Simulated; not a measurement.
Species: BSiH$_{4}$, charge 0, doublet. BSiH4 (SMILES B[SiH2], doublet).
B3LYP-D3(BJ)/def2-TZVP minimum from the program:
```xyz
6

B     -0.7753    -1.0677     0.3304
H     -0.3497    -1.9010     1.0648
H     -1.8734    -1.1604    -0.1174
Si     0.3212     0.4423    -0.1369
H     -0.0948     1.5399    -1.0374
H      1.6984     0.6683     0.3540
```
Charge 0, spin multiplicity 2.

Total energies in aug-cc-pV(D+d)Z, 11 correlated electrons, 6 frozen orbitals. UHF or UKS for unpaired electrons; spin-orbit terms are left out. Correlated methods leave the cores frozen. No relativity.

```json
[
 {"method": "HF", "program": "unnamed code", "energy (Eh)": "-315.88214", "minus CCSDT(Q) (mEh)": "229.81"},
 {"method": "MP2", "program": "unnamed code", "energy (Eh)": "-316.06269", "minus CCSDT(Q) (mEh)": "49.26"},
 {"method": "CCSD", "program": "unnamed code", "energy (Eh)": "-316.10421", "minus CCSDT(Q) (mEh)": "7.74"},
 {"method": "CCSD(T)", "program": "unnamed code", "energy (Eh)": "-316.11042", "minus CCSDT(Q) (mEh)": "1.53"},
 {"method": "CCSDT(Q)", "program": "unnamed code", "energy (Eh)": "-316.11195", "minus CCSDT(Q) (mEh)": "0.00"}
]
```

Rough core times of the program's runs on a shared machine: CCSD(T) under 20 s, CCSDT(Q) 9 min.
